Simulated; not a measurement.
A saddle search that did not converge.

The input file, in.yaml:

```yaml
crystal:
  periodic: [false, false, false]
  atoms:
    - {symbol: Sn, position_ang: [-1.426214, -1.790795, 0.564010]}
    - {symbol: Cl, position_ang: [0.686681, -2.343514, 1.726408]}
    - {symbol: Cl, position_ang: [-0.588334, -2.041028, -1.686221]}
    - {symbol: H, position_ang: [0.014981, -0.603397, 0.773618]}
    - {symbol: N, position_ang: [-0.411471, 0.630058, 0.526103]}
    - {symbol: C, position_ang: [0.337824, 1.164547, -0.596899]}
    - {symbol: H, position_ang: [-0.149424, 1.043096, 1.423849]}
    - {symbol: H, position_ang: [-0.064764, 2.164362, -0.833146]}
    - {symbol: H, position_ang: [1.423824, 1.251830, -0.420293]}
    - {symbol: H, position_ang: [0.176797, 0.524940, -1.477430]}
basis:
  gaussian: {orbitals: def2-SVP}
hamiltonian: {xc: pbe0, dispersion: d4}
saddle:
  f_tol: 0.03
  max_steps: 150
  mode_guess:
    - [1.1535, 1.5541, 0.0971]
    - [0.0000, 0.0000, 0.0000]
    - [0.0000, 0.0000, 0.0000]
    - [-0.4459, -1.5605, 0.0748]
    - [-0.7076, 0.0064, -0.1719]
    - [0.0000, 0.0000, 0.0000]
    - [0.0000, 0.0000, 0.0000]
    - [0.0000, 0.0000, 0.0000]
    - [0.0000, 0.0000, 0.0000]
    - [0.0000, 0.0000, 0.0000]
```

An equivalent command:

```bash
dft run in.yaml --threads 8 --pin off --events-out ev --progress --plain
```

Output of the program:

```
Functional definition: PBE0
  name "PBE0"
  cite "Adamo & Barone, J. Chem. Phys. 110, 6158 (1999) doi:10.1063/1.478522"
  cite "Perdew, Burke & Ernzerhof, Phys. Rev. Lett. 77, 3865 (1996) doi:10.1103/PhysRevLett.77.3865"
  parent pbe
  parameter a = 0.25
  parameter kappa = 0.804
  parameter beta = 0.06672455060314922
  exchange = (1 - a)*pbe_x(kappa = kappa, mu = beta*pi^2/3) + a*exact_x
  correlation = pbe_c(beta = beta)
1311 factors; integrals over basis functions are off by at most 3.6e-4 eV
mean field evaluation 1: about -33460.5113 eV, gradient 4.7e1 eV
mean field evaluation 2: about -33445.3545 eV, gradient 8.7e1 eV
mean field evaluation 4: about -33465.8834 eV, gradient 5.3e0 eV
mean field evaluation 8: about -33465.9956 eV, gradient 1.5e-1 eV
mean field evaluation 16: about -33465.9957 eV, gradient 2.7e-5 eV
mean field -33465.99569767 eV, -1229.8526578226 hartree, gradient 2.7e-5 eV, S^2 0.000000; 0 other end points of the search recorded, 0 dependent functions left out
the calculation of the forces begins
reference -33465.99572613 eV, -1229.8526588687 hartree; 37, 37 occupied and 78, 78 virtual orbitals, 1311 factors
these checks for a lower state are left out or cut short: stability, starts, cluster_reference, orbital_swaps, neighbouring_geometries, increment
1311 factors; integrals over basis functions are off by at most 3.7e-4 eV
mean field -33465.94739778 eV, -1229.8508828345 hartree, gradient 2.2e-6 eV, S^2 0.000000; 0 other end points of the search recorded, 0 dependent functions left out
the calculation of the forces begins
reference -33465.94742624 eV, -1229.8508838806 hartree; 37, 37 occupied and 78, 78 virtual orbitals, 1311 factors
these checks for a lower state are left out or cut short: stability, starts, cluster_reference, orbital_swaps, neighbouring_geometries, increment
1311 factors; integrals over basis functions are off by at most 3.7e-4 eV
mean field -33465.94124956 eV, -1229.8506568915 hartree, gradient 1.9e-6 eV, S^2 0.000000; 0 other end points of the search recorded, 0 dependent functions left out
the calculation of the forces begins
reference -33465.94127800 eV, -1229.8506579369 hartree; 37, 37 occupied and 78, 78 virtual orbitals, 1311 factors
these checks for a lower state are left out or cut short: stability, starts, cluster_reference, orbital_swaps, neighbouring_geometries, increment
1311 factors; integrals over basis functions are off by at most 3.6e-4 eV
mean field evaluation 32: about -33466.0294 eV, gradient 3.6e-4 eV
mean field -33466.02935145 eV, -1229.8538945763 hartree, gradient 2.0e-6 eV, S^2 0.000000; 0 other end points of the search recorded, 0 dependent functions left out
the calculation of the forces begins
reference -33466.02937990 eV, -1229.8538956220 hartree; 37, 37 occupied and 78, 78 virtual orbitals, 1311 factors
[...]
saddle step  73: F+E_penalty+E_count = -33466.27377957 eV  max|allowed force component| = 6.831e-2 eV/Å  curvature = -0.0334 eV/Å²  mode residual = 1.48e-1 eV/Å²  Δτ_max = 0.0489 Å  (1 rotations, 4 force calls, 64 SCF iters)  cluster: 3 rotations left out, max|force component along them| = 3.421e-7 eV/Å
saddle step  74: F+E_penalty+E_count = -33466.27116269 eV  max|allowed force component| = 4.011e-2 eV/Å  curvature = -0.0331 eV/Å²  mode residual = 1.44e-1 eV/Å²  Δτ_max = 0.0493 Å  (1 rotations, 4 force calls, 64 SCF iters)  cluster: 3 rotations left out, max|force component along them| = 3.273e-7 eV/Å
saddle step  75: F+E_penalty+E_count = -33466.26868446 eV  max|allowed force component| = 6.445e-2 eV/Å  curvature = -0.0307 eV/Å²  mode residual = 1.38e-1 eV/Å²  Δτ_max = 0.0488 Å  (1 rotations, 4 force calls, 64 SCF iters)  cluster: 3 rotations left out, max|force component along them| = 3.635e-7 eV/Å
saddle step  76: F+E_penalty+E_count = -33466.26637910 eV  max|allowed force component| = 3.791e-2 eV/Å  curvature = -0.0310 eV/Å²  mode residual = 1.35e-1 eV/Å²  Δτ_max = 0.0492 Å  (1 rotations, 4 force calls, 64 SCF iters)  cluster: 3 rotations left out, max|force component along them| = 3.502e-7 eV/Å
saddle step  77: F+E_penalty+E_count = -33466.26421281 eV  max|allowed force component| = 6.038e-2 eV/Å  curvature = -0.0282 eV/Å²  mode residual = 1.30e-1 eV/Å²  Δτ_max = 0.0488 Å  (1 rotations, 4 force calls, 64 SCF iters)  cluster: 3 rotations left out, max|force component along them| = 3.818e-7 eV/Å
saddle step  78: F+E_penalty+E_count = -33466.26221371 eV  max|allowed force component| = 3.641e-2 eV/Å  curvature = -0.0262 eV/Å²  mode residual = 1.24e-1 eV/Å²  Δτ_max = 0.0491 Å  (1 rotations, 4 force calls, 64 SCF iters)  cluster: 3 rotations left out, max|force component along them| = 3.705e-7 eV/Å
saddle step  79: F+E_penalty+E_count = -33466.26033970 eV  max|allowed force component| = 5.776e-2 eV/Å  curvature = -0.0235 eV/Å²  mode residual = 1.18e-1 eV/Å²  Δτ_max = 0.0487 Å  (1 rotations, 4 force calls, 64 SCF iters)  cluster: 3 rotations left out, max|force component along them| = 3.988e-7 eV/Å
saddle step  80: F+E_penalty+E_count = -33466.25861253 eV  max|allowed force component| = 3.467e-2 eV/Å  curvature = -0.0222 eV/Å²  mode residual = 1.15e-1 eV/Å²  Δτ_max = 0.0491 Å  (1 rotations, 4 force calls, 64 SCF iters)  cluster: 3 rotations left out, max|force component along them| = 3.870e-7 eV/Å
saddle step  81: F+E_penalty+E_count = -33466.25699337 eV  max|allowed force component| = 5.467e-2 eV/Å  curvature = -0.0197 eV/Å²  mode residual = 1.11e-1 eV/Å²  Δτ_max = 0.0487 Å  (1 rotations, 4 force calls, 64 SCF iters)  cluster: 3 rotations left out, max|force component along them| = 4.118e-7 eV/Å
saddle step  82: F+E_penalty+E_count = -33466.25550391 eV  max|allowed force component| = 3.352e-2 eV/Å  curvature = -0.0185 eV/Å²  mode residual = 1.08e-1 eV/Å²  Δτ_max = 0.0491 Å  (1 rotations, 4 force calls, 64 SCF iters)  cluster: 3 rotations left out, max|force component along them| = 4.003e-7 eV/Å
saddle step  83: F+E_penalty+E_count = -33466.25410435 eV  max|allowed force component| = 5.283e-2 eV/Å  curvature = -0.0167 eV/Å²  mode residual = 1.04e-1 eV/Å²  Δτ_max = 0.0487 Å  (1 rotations, 4 force calls, 64 SCF iters)  cluster: 3 rotations left out, max|force component along them| = 4.226e-7 eV/Å
saddle step  84: F+E_penalty+E_count = -33466.25281921 eV  max|allowed force component| = 3.205e-2 eV/Å  curvature = -0.0156 eV/Å²  mode residual = 1.02e-1 eV/Å²  Δτ_max = 0.0491 Å  (1 rotations, 4 force calls, 64 SCF iters)  cluster: 3 rotations left out, max|force component along them| = 4.086e-7 eV/Å
saddle step  85: F+E_penalty+E_count = -33466.25161125 eV  max|allowed force component| = 5.037e-2 eV/Å  curvature = -0.0139 eV/Å²  mode residual = 9.81e-2 eV/Å²  Δτ_max = 0.0487 Å  (1 rotations, 4 force calls, 64 SCF iters)  cluster: 3 rotations left out, max|force component along them| = 4.259e-7 eV/Å
saddle step  86: F+E_penalty+E_count = -33466.25050298 eV  max|allowed force component| = 3.113e-2 eV/Å  curvature = -0.0132 eV/Å²  mode residual = 9.63e-2 eV/Å²  Δτ_max = 0.0491 Å  (1 rotations, 4 force calls, 64 SCF iters)  cluster: 3 rotations left out, max|force component along them| = 4.168e-7 eV/Å
saddle step  87: F+E_penalty+E_count = -33466.24945845 eV  max|allowed force component| = 4.905e-2 eV/Å  curvature = -0.0114 eV/Å²  mode residual = 9.30e-2 eV/Å²  Δτ_max = 0.0488 Å  (1 rotations, 4 force calls, 64 SCF iters)  cluster: 3 rotations left out, max|force component along them| = 4.328e-7 eV/Å
saddle search: the rotation starts from a random direction (saddle.seed = 0)
saddle step  88: F+E_penalty+E_count = -33466.24850038 eV  max|allowed force component| = 2.982e-2 eV/Å  curvature = -0.0109 eV/Å²  mode residual = 9.03e-2 eV/Å²  Δτ_max = 0.0491 Å  (21 rotations, 29 force calls, 414 SCF iters)  cluster: 3 rotations left out, max|force component along them| = 4.229e-7 eV/Å
Error: the saddle search stopped after 88 steps at a force within `saddle.f_tol`, on a geometry that it can call neither a saddle nor a minimum. The deciding curvature is -0.011 ± 0.014 eV/Å² (`saddle.curvature_tol` = 5.0e-2) with a residual of 9.03e-2 eV/Å² (`saddle.rotation.residual_tol` = 1.0e-1); the other curvature read beside it is +0.022 ± 0.174 eV/Å². A curvature within its tolerance of zero comes of noisy forces (tighten `saddle.dr2_threshold` and, under a hybrid functional on plane waves, `saddle.exx_energy_threshold`; in a Gaussian basis set `accuracy: high`), of a flat stretch of a valley (tighten `saddle.f_tol`), or of solves that end off the electron count, as they can under `cold` smearing where the levels leave a gap (set `scf.occupations.method` to `fixed`, `gaussian`, `fermi_dirac` or, not under a hybrid functional, `methfessel_paxton`). For a residual above its tolerance raise `saddle.rotation.max_rotations` and `saddle.rotation.max_unguided_rotations`, or loosen `saddle.rotation.residual_tol` where the forces' noise keeps it out of reach. The ± is a reading's asymmetry, taken as the error of a positive curvature. Such a curvature stays undecided where it or the other curvature read, less its own ±, is not over `saddle.curvature_tol`. A negative one must be confirmed at half of `saddle.amplitude`, with the atoms moved between the exchange–correlation grid's points (not under `hamiltonian.xc: hf`) and by an estimate at the nearby stationary point. Where `saddle.amplitude` is far under its default, raise it towards the default first. Otherwise see `saddle.amplitude`. From 82 of its steps this search moved with no negative curvature along its mode to follow. A search started from a geometry of this one does not count those moves and, where it converges, warns only of its own. With `saddle.order_check` unset, a search from the last step can check the order less strictly than this one. `saddle.order_check: true` asks for the full check and warns where it cannot tell
F+E_penalty+E_count at the last step = -33466.24850038 eV
to start another search from the last step: its geometry and its mode (saddle.mode_guess, Cartesian), with saddle.order_check: true (the message says why):
  atoms:
    - { symbol: Sn, position_ang: [-2.26519131, -0.23548825, 0.18033423] }
    - { symbol: Cl, position_ang: [2.31824633, -4.35708752, 2.82550883] }
    - { symbol: Cl, position_ang: [-0.55875223, -1.64039623, -0.79251499] }
    - { symbol: H, position_ang: [2.51069794, -4.86418958, 1.66017890] }
    - { symbol: N, position_ang: [-1.28313899, 1.50430308, -0.19226026] }
    - { symbol: C, position_ang: [-0.01434553, 1.76392323, -0.82604015] }
    - { symbol: H, position_ang: [-1.72844468, 2.34876432, 0.16129238] }
    - { symbol: H, position_ang: [-0.09179328, 2.53771792, -1.61114841] }
    - { symbol: H, position_ang: [0.75799344, 2.10194365, -0.10960718] }
    - { symbol: H, position_ang: [0.35462831, 0.84060838, -1.29574433] }
  mode_guess:
    - [-0.16756874, 0.18587885, -0.12692133]
    - [0.31960765, -0.34793859, 0.11785775]
    - [-0.09820822, 0.12056802, 0.08755491]
    - [0.29856721, -0.59906231, 0.22472806]
    - [-0.10540499, 0.15524576, -0.11129892]
    - [-0.04958445, 0.09236556, -0.02761385]
    - [-0.09943728, 0.17565910, -0.15283185]
    - [0.04176964, 0.08519022, -0.04388109]
    - [-0.08223177, 0.06236727, 0.02192573]
    - [-0.05750907, 0.06972612, 0.01048059]
  order_check: true


[the SCF lines of later steps are left out]
```

The run took about 10 min on 8 CPU threads (shared host).
